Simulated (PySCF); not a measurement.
**Nuclear repulsion and electron count by hand**

System: H3ClSi, triplet, at the geometry of the source list (a higher spin typed on purpose: for a closed-shell molecule this is an excited state). Level: BHANDHLYP/6-31G* (PySCF). Sums are taken with unrounded values, so a last digit can differ.

Coordinates (Å):

```
atom         x         y         z
----  --------  --------  --------
Si1   -0.12910  -0.00570  -0.00460
Cl2    1.87810   0.08360   0.06760
H3    -0.50430  -0.99840  -1.00530
H4    -0.63000   1.31380  -0.37260
H5    -0.61480  -0.39330   1.31500
```

Question: Work out the nuclear repulsion energy and the numbers of alpha and beta electrons.

Answer: In atomic units each pair adds Z_i Z_j / r_ij, with r in bohr (1 bohr = 0.529177 Å).
| pair | r (Å) | r (bohr) | Z_i Z_j | term (Eh) |
|---|---|---|---|---|
| Si1-Cl2 | 2.0105 | 3.7993 | 238 | 62.6438 |
| Si1-H3 | 1.4586 | 2.7564 | 14 | 5.0790 |
| Si1-H4 | 1.4586 | 2.7563 | 14 | 5.0793 |
| Si1-H5 | 1.4586 | 2.7563 | 14 | 5.0792 |
| Cl2-H3 | 2.8280 | 5.3442 | 17 | 3.1810 |
| Cl2-H4 | 2.8280 | 5.3442 | 17 | 3.1810 |
| Cl2-H5 | 2.8281 | 5.3443 | 17 | 3.1810 |
| H3-H4 | 2.4005 | 4.5363 | 1 | 0.2204 |
| H3-H5 | 2.4004 | 4.5362 | 1 | 0.2204 |
| H4-H5 | 2.4005 | 4.5363 | 1 | 0.2204 |
The sum is 88.0857 Eh; PySCF gives 88.0857 Eh. The atomic numbers add up to 34, so at charge +0 there are 34 electrons; multiplicity 3 means 2 unpaired, so 18 alpha and 16 beta.
